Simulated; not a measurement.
Input (B3LYP-D3(BJ)/def2-TZVP):

Input:
```yaml
crystal:
  periodic: [false, false, false]
  atoms:
    - {symbol: I, position_ang: [-1.78302964, 0.75242333, 0.25140898]}
    - {symbol: C, position_ang: [0.00057058, -0.29620879, 0.11286938]}
    - {symbol: I, position_ang: [1.82129631, 0.68690861, 0.24842509]}
    - {symbol: H, position_ang: [-0.01481337, -1.12645493, -0.57146404]}
basis:
  gaussian:
    orbitals: def2-TZVP
hamiltonian:
  xc: b3lyp
  dispersion: d3bj
magnetization: {spin_polarized: true, initial_magnetization: 1}
relax: {f_tol: 0.002, max_steps: 150}
```

Output:

```
Functional definition: B3LYP
integrals: 0.06 GiB planned
1046 factors; their error is unknown
mean field: 0.74 GiB planned
mean field evaluation 1: about -17252.5968 eV, gradient 3.5e1 eV
mean field evaluation 2: about -17232.5591 eV, gradient 6.7e1 eV
mean field evaluation 4: about -17258.6556 eV, gradient 3.7e0 eV
mean field evaluation 8: about -17258.7202 eV, gradient 1.7e-1 eV
mean field evaluation 16: about -17259.1631 eV, gradient 4.6e-4 eV
mean field -17259.16314612 eV, -634.2625469390 hartree, gradient 3.9e-5 eV, S^2 0.756381; 0 other end points of the search recorded, 0 dependent functions left out
the calculation of the forces begins
reference -17259.16335414 eV, -634.2625545836 hartree; 29, 28 occupied and 108, 109 virtual orbitals, 1046 factors
relax step   1: F+E_penalty+E_count = -17259.40821742 eV  Δ(F+E_penalty+E_count) = +0.000e0 eV  max|allowed force component| = 3.910e-1 eV/Å  Δτ_max = 0.0000 Å  (33 SCF iters, accepted)
these checks for a lower state are left out or cut short: starts, cluster_reference, orbital_swaps, neighbouring_geometries, increment
integrals: 0.06 GiB planned
1046 factors; their error is unknown
mean field: 0.74 GiB planned
mean field -17259.17316312 eV, -634.2629150570 hartree, gradient 2.8e-5 eV, S^2 0.756629; 0 other end points of the search recorded, 0 dependent functions left out
the calculation of the forces begins
reference -17259.17337224 eV, -634.2629227419 hartree; 29, 28 occupied and 108, 109 virtual orbitals, 1046 factors
relax step   2: F+E_penalty+E_count = -17259.41613825 eV  Δ(F+E_penalty+E_count) = -7.921e-3 eV  max|allowed force component| = 1.841e-1 eV/Å  Δτ_max = 0.0672 Å  (36 SCF iters, accepted)
these checks for a lower state are left out or cut short: starts, cluster_reference, orbital_swaps, neighbouring_geometries, increment
integrals: 0.06 GiB planned
1046 factors; their error is unknown
mean field: 0.74 GiB planned
mean field evaluation 32: about -17259.1739 eV, gradient 2.0e-3 eV
mean field -17259.17387830 eV, -634.2629413393 hartree, gradient 1.6e-5 eV, S^2 0.756474; 0 other end points of the search recorded, 0 dependent functions left out
the calculation of the forces begins
reference -17259.17408696 eV, -634.2629490076 hartree; 29, 28 occupied and 108, 109 virtual orbitals, 1046 factors
relax step   3: F+E_penalty+E_count = -17259.41840876 eV  Δ(F+E_penalty+E_count) = -2.271e-3 eV  max|allowed force component| = 1.818e-1 eV/Å  Δτ_max = 0.0177 Å  (36 SCF iters, accepted)
these checks for a lower state are left out or cut short: starts, cluster_reference, orbital_swaps, neighbouring_geometries, increment
integrals: 0.06 GiB planned
1046 factors; their error is unknown
mean field: 0.74 GiB planned
mean field -17259.17426965 eV, -634.2629557212 hartree, gradient 2.2e-5 eV, S^2 0.756607; 0 other end points of the search recorded, 0 dependent functions left out
the calculation of the forces begins
reference -17259.17447833 eV, -634.2629633901 hartree; 29, 28 occupied and 108, 109 virtual orbitals, 1046 factors
relax step   4: F+E_penalty+E_count = -17259.41864055 eV  Δ(F+E_penalty+E_count) = -2.318e-4 eV  max|allowed force component| = 1.667e-1 eV/Å  Δτ_max = 0.0317 Å  (36 SCF iters, accepted)
these checks for a lower state are left out or cut short: starts, cluster_reference, orbital_swaps, neighbouring_geometries, increment
integrals: 0.06 GiB planned
1046 factors; their error is unknown
mean field: 0.74 GiB planned
mean field -17259.17513136 eV, -634.2629873884 hartree, gradient 1.6e-5 eV, S^2 0.756571; 0 other end points of the search recorded, 0 dependent functions left out
the calculation of the forces begins
reference -17259.17534018 eV, -634.2629950625 hartree; 29, 28 occupied and 108, 109 virtual orbitals, 1046 factors
relax step   5: F+E_penalty+E_count = -17259.41941832 eV  Δ(F+E_penalty+E_count) = -7.778e-4 eV  max|allowed force component| = 4.782e-3 eV/Å  Δτ_max = 0.0152 Å  (37 SCF iters, accepted)
these checks for a lower state are left out or cut short: starts, cluster_reference, orbital_swaps, neighbouring_geometries, increment
integrals: 0.06 GiB planned
1046 factors; their error is unknown
mean field: 0.74 GiB planned
mean field -17259.17509697 eV, -634.2629861247 hartree, gradient 1.2e-5 eV, S^2 0.756568; 0 other end points of the search recorded, 0 dependent functions left out
the calculation of the forces begins
reference -17259.17530580 eV, -634.2629937989 hartree; 29, 28 occupied and 108, 109 virtual orbitals, 1046 factors
relax step   6: F+E_penalty+E_count = -17259.41942460 eV  Δ(F+E_penalty+E_count) = -6.281e-6 eV  max|allowed force component| = 2.758e-3 eV/Å  Δτ_max = 0.0010 Å  (37 SCF iters, accepted)
these checks for a lower state are left out or cut short: starts, cluster_reference, orbital_swaps, neighbouring_geometries, increment
integrals: 0.06 GiB planned
1046 factors; their error is unknown
mean field: 0.74 GiB planned
mean field -17259.17509451 eV, -634.2629860342 hartree, gradient 1.2e-5 eV, S^2 0.756567; 0 other end points of the search recorded, 0 dependent functions left out
the calculation of the forces begins
reference -17259.17530334 eV, -634.2629937084 hartree; 29, 28 occupied and 108, 109 virtual orbitals, 1046 factors
relax step   7: F+E_penalty+E_count = -17259.41942477 eV  Δ(F+E_penalty+E_count) = -1.656e-7 eV  max|allowed force component| = 5.107e-4 eV/Å  Δτ_max = 0.0002 Å  (36 SCF iters, accepted)
integrals: 0.06 GiB planned
1046 factors; their error is unknown
mean field: 0.74 GiB planned
mean field evaluation 64: about -17258.7320 eV, gradient 4.9e-4 eV
mean field -17259.17509451 eV, -634.2629860342 hartree, gradient 1.2e-5 eV, S^2 0.756567; 1 other end points of the search recorded, 0 dependent functions left out
the calculation of the forces begins
reference -17259.17530334 eV, -634.2629937084 hartree; 29, 28 occupied and 108, 109 virtual orbitals, 1046 factors
Total energy: -17259.41963360 eV, -634.2719726798 hartree
Atom 0 at    -1.792361     0.739088     0.268533 Å, force    -0.000057     0.000023    -0.000018 eV/Å
Atom 1 at     0.001492    -0.246469     0.049432 Å, force    -0.000048    -0.000511    -0.000213 eV/Å
Atom 2 at     1.830260     0.673367     0.265602 Å, force     0.000094     0.000038    -0.000015 eV/Å
Atom 3 at    -0.015368    -1.149319    -0.542328 Å, force     0.000012     0.000450     0.000246 eV/Å
Dipole moment:    -0.001118    -0.058310    -0.076698 e Å
```
